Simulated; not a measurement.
Dispersion coefficients C6 (hartree bohr^6) between ground-configuration atoms and ions, from the Casimir-Polder integral (3/pi) of alpha_A(iw) alpha_B(iw). Calculated with a radial shooting solver on a logarithmic mesh with Libxc functionals: non-relativistic Kohn-Sham, LDA (Slater exchange, Perdew-Wang correlation), spin-unpolarised, spherical densities, point nucleus. Response by self-consistent Sternheimer equations with the Hartree and adiabatic LDA kernel.

\begin{tabular}{lrrrrrrr}
C6 & Te & Te+ & Te2+ & Te3+ & Te4+ & Te5+ & Te6+ \\ \hline
Te & 460.3 &  &  &  &  &  &  \\
Te+ & 303.5 & 203.5 &  &  &  &  &  \\
Te2+ & 215.9 & 146.3 & 105.8 &  &  &  &  \\
Te3+ & 160.1 & 109.1 & 79.29 & 59.61 &  &  &  \\
Te4+ & 122.1 & 83.38 & 60.75 & 45.78 & 35.23 &  &  \\
Te5+ & 78.12 & 53.93 & 39.63 & 30.07 & 23.26 & 15.57 &  \\
Te6+ & 28.76 & 21.08 & 16.16 & 12.66 & 10.00 & 7.099 & 3.969 \\
\end{tabular}

Static polarisabilities (bohr^3): Te ([Kr] 4d10 5s2 5p4) 41.40, Te+ ([Kr] 4d10 5s2 5p3) 23.69, Te2+ ([Kr] 4d10 5s2 5p2) 15.71, Te3+ ([Kr] 4d10 5s2 5p1) 11.29, Te4+ ([Kr] 4d10 5s2) 8.583, Te5+ ([Kr] 4d10 5s1) 5.252, Te6+ ([Kr] 4d10) 1.303. The combination rule 2 Ca Cb / ((alpha_b/alpha_a) Ca + (alpha_a/alpha_b) Cb) gives 302.6 for Te+-Te, against 303.5 from the integral.

Cost: 7 timed runs behind this took 0.38 to 0.51 s of wall time each (median 0.45 s), on one thread (processor not recorded).
